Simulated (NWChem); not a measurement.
System: AlNH6O; SMILES of its parts N.[OH][AlH2]

Here is an NWChem input.

```
start job
memory heap 200 mb stack 900 mb global 1100 mb
geometry units angstroms noautosym nocenter noautoz
  Al    -0.704090     0.288580    -0.059466
  H     -1.696609     0.163725     1.209335
  H     -1.333210     0.332955    -1.547010
  O      0.848951     1.092048     0.194612
  H      0.939160     2.053869     0.265460
  N      0.305830    -1.511381    -0.036814
  H      0.283907    -2.045745    -0.915329
  H      0.066269    -2.147094     0.735384
  H      1.268769    -1.164786     0.111421
end
basis spherical
  * library def2-tzvp
end
dft
  xc hfexch
  iterations 150
end
property
  efieldgrad
end
task dft property
```

Coordinates come from a PBE-D3(BJ)/def2-SVP optimisation.

Vzz is the largest principal value of the second derivative of the potential at the nucleus (NWChem prints the opposite sign); η is the asymmetry. Non-relativistic.

Atoms are numbered as in the input.

**Question.** Give the results of this calculation. (Hartree-Fock/def2-TZVP.) Quantities: Vzz Al1 (a.u.); η Al1; Vzz O4 (a.u.); η O4; Vzz N6 (a.u.); η N6.

**Answer.** 
| Item | Value |
|---|---|
| Vzz Al1 (a.u.) | 0.767 |
| η Al1 | 0.27 |
| Vzz O4 (a.u.) | 1.492 |
| η O4 | 0.38 |
| Vzz N6 (a.u.) | -0.690 |
| η N6 | 0.10 |
